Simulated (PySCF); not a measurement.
The vertical singlet excitations below were computed for one of the candidates. Theory: PySCF 2.14.0, density-fitted response routines, TDDFT wB97X-D/def2-SVPD, vertical, gas phase, core orbitals frozen in the response. Geometries: PBE0-D3(BJ)/def2-SVP, one conformer each. Relativistic effects are left out although some hold elements past zinc.

```json
{"state": "S1", "E (eV)": "6.07", "f": "0.289"}
{"state": "S2", "E (eV)": "6.44", "f": "0.0046"}
{"state": "S3", "E (eV)": "6.71", "f": "0.063"}
{"state": "S4", "E (eV)": "7.04", "f": "0.060"}
{"state": "S5", "E (eV)": "7.13", "f": "0.031"}
{"state": "S6", "E (eV)": "7.47", "f": "0.0073"}
{"state": "S7", "E (eV)": "8.17", "f": "0.153"}
{"state": "S8", "E (eV)": "8.27", "f": "0.0046"}
{"state": "S9", "E (eV)": "8.49", "f": "0.0034"}
{"state": "S10", "E (eV)": "8.54", "f": "0.031"}
```

Triplets computed (Tamm–Dancoff): 5.02, 5.89, 6.02, 6.04 eV.

Orbital energies (eV): HOMO-3 -12.02, HOMO-2 -11.41, HOMO-1 -10.90, HOMO -9.36, LUMO 0.90, LUMO+1 1.82, LUMO+2 2.32.

Question: Which structure fits?
A. `C([AsH2])C=O`
B. `FCC[AsH2]`
C. `BC[AsH2]`

Answer: C. Its S1 lies at 6.07 eV; the nearest of the others has S1 at 6.60 eV. S1 is HOMO→LUMO (88%). Löwdin shares by element: HOMO arsenic 55%, carbon 19%, boron 10%, hydrogen 7% or more; LUMO boron 43%, arsenic 26%, carbon 10%, hydrogen 8% or more. At the same level the other candidates give, for their lowest levels:
- `O=CC[AsH2]`: 4.41 eV (f 0.000); 6.16 eV (f 0.005); 6.64 eV (f 0.059); 7.08 eV (f 0.159); 7.26 eV (f 0.082); T1 3.85 eV; HOMO -9.29, LUMO 0.98 eV
- `FCC[AsH2]`: 6.60 eV (f 0.074); 7.06 eV (f 0.125); 7.10 eV (f 0.141); 8.22 eV (f 0.002); 8.57 eV (f 0.072); T1 5.65 eV; HOMO -9.19, LUMO 1.91 eV

Conformer computed: `[BH2:1][CH2:2][AsH2:3]`: H–As3–C2–B1 -48°, H–As3–C2–B1 45°.

Without π bonds the low states may be Rydberg-like; a valence basis with one diffuse set may place them up to an eV too high.

Run times: 3 timed runs behind this (TDDFT wB97X-D/def2-SVPD; inputs of 9 to 10 atoms) took 18 to 58 s of wall time each, on one thread (processor not recorded).
